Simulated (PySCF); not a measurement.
Löwdin shares of the frontier orbitals

Species: C5H12O2Si.
Numbering: `[CH3:1][CH2:2][SiH:3]1[O:4][CH2:5][CH2:6][CH2:7][O:8]1` (hydrogens: H9, H10, H11 on C1; H12, H13 on C2; H14 on Si3; H15, H16 on C5; H17, H18 on C6; H19, H20 on C7)

Structure used (PBE0-D3(BJ)/def2-SVP), in Å, numbered top down from 1:
```xyz
20
C5H12O2Si angstrom
C     -2.242   -0.122    1.213
C     -2.036   -0.037   -0.297
Si    -0.247    0.059   -0.782
O      0.566   -1.279   -0.203
C      1.932   -1.184    0.134
C      2.227    0.037    0.994
C      1.830    1.339    0.311
O      0.461    1.368   -0.024
H     -1.818    0.760    1.718
H     -1.739   -1.009    1.629
H     -3.308   -0.184    1.479
H     -2.476   -0.909   -0.811
H     -2.544    0.848   -0.720
H     -0.054    0.166   -2.261
H      2.211   -2.106    0.670
H      2.552   -1.149   -0.786
H      1.678   -0.052    1.947
H      3.302    0.064    1.236
H      2.450    1.485   -0.598
H      2.033    2.196    0.974
```

Computed, not measured: PySCF, TDDFT B3LYP/def2-SVPD, vertical, gas phase, core orbitals frozen in the response.

Kohn–Sham orbitals with the atoms that hold most of them (Löwdin shares over 4%, at most four atoms; ? is withheld):

```tsv
orbital	ε (eV)	atoms
LUMO+2	0.91	Si3 22%, O4 15%, O8 14%, H14 13%
LUMO+1	0.72	C1 13%, C2 13%, H13 9%, H12 9%
LUMO	0.32	C6 11%, Si3 10%, C7 9%, C5 9%
HOMO	?	?
HOMO-1	-7.74	?
HOMO-2	-8.16	O4 30%, O8 30%, C7 9%, C5 9%
HOMO-3	-8.56	C2 22%, C1 14%, Si3 13%, H11 8%
```

Problem. Which atoms hold the HOMO, and with what shares?

Solution. O4 (bonded to C and Si) 20%; O8 (bonded to C and Si) 20%; Si3 (bonded to C, 2 O and H) 13%; H14 (bonded to Si) 12%. By element: oxygen 40%, silicon 13%, hydrogen 12% or more.

Problem. Give the leading atoms of the HOMO-1.

Solution. O8 (bonded to C and Si) 31%; O4 (bonded to C and Si) 31%; C6 (bonded to 2 C and 2 H) 12%; C7 (bonded to C, O and 2 H) 8%. By element: oxygen 62%, carbon 20% or more.

Problem. What is the HOMO energy, and the HOMO–LUMO gap?

Solution. ε(HOMO) = -7.52 eV; the gap is 7.84 eV (0.2882 hartree).

Problem. The HOMO–LUMO gap is 7.84 eV. Where does the response calculation put the lowest singlet, and from which orbitals?

Solution. S1 is at 7.02 eV (f = 0.023), 0.82 eV below the gap, made of HOMO→LUMO (96%). 

Problem. One configuration dominates each of S1, S2, S4, S5 and S7. Which, and how do the shares of the two leading atoms of either orbital change from the occupied to the empty one?

Solution. 
- S1 (7.02 eV, f 0.023), HOMO→LUMO (96%): O4 20% → at most 10%, O8 20% → at most 10%, C6 at most 13% → 11%, Si3 13% → 10%
- S2 (7.17 eV, f 0.0004), HOMO-1→LUMO (91%): O8 31% → at most 10%, O4 31% → at most 10%, C6 12% → 11%, Si3 at most 8% → 10%
- S4 (7.46 eV, f 0.063), HOMO→LUMO+1 (92%): O4 20% → at most 10%, O8 20% → at most 10%, C1 at most 13% → 13%, C2 at most 13% → 13%
- S5 (7.57 eV, f 0.0081), HOMO-2→LUMO (83%): O4 30% → at most 10%, O8 30% → at most 10%, C6 at most 10% → 11%, Si3 at most 10% → 10%
- S7 (7.71 eV, f 0.0095), HOMO-1→LUMO+1 (95%): O8 31% → at most 10%, O4 31% → at most 10%, C1 at most 8% → 13%, C2 at most 8% → 13%

Time: 7.5 min of wall time; peak memory 1.1 GiB. Hardware: AMD EPYC 7R43, one thread, no GPU, shared host.

One conformer stands for the species.
